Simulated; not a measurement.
Someone proposes this structure and relaxes it. GaI2 (intended: SMILES [I][Ga][I]), bond Ga1-I3 stretched by 0.9 A.

```xyz
3

Ga     0.8557     0.6270     0.1409
I     -0.6049     1.7732    -1.7070
I     -0.2508    -2.4002     1.5662
```
Charge 0, spin multiplicity 2.

Method: B3LYP (VWN5)/def2-TZVP with def2 ECPs, unrestricted.

After 10 energy evaluations the energy has fallen by 83.0 kJ/mol and the intended bonds are there. Against the start: Newly counted as bonds: Ga1–I3 (3.52 → 2.57 Å). The end point (C2v): minimum.

Final geometry:
```xyz
3

Ga     0.7043     0.2990     0.2733
I     -0.5505     1.6102    -1.5509
I     -0.1538    -1.9093     1.2777
```

At the end point <S²> = 0.75. Spin–orbit coupling is left out, which matters for heavy atoms. Bonds are judged by distance (1.2 times the sum of covalent radii, 1.32 for bridging hydrogen, 1.5 where pieces are held stiffly; atoms across a flat four-ring of two O, N, S or halogen bridges, and doubly bridged s-block atoms, are not joined).

The first relaxation and Hessian took about 4 core-minutes (a rough figure).
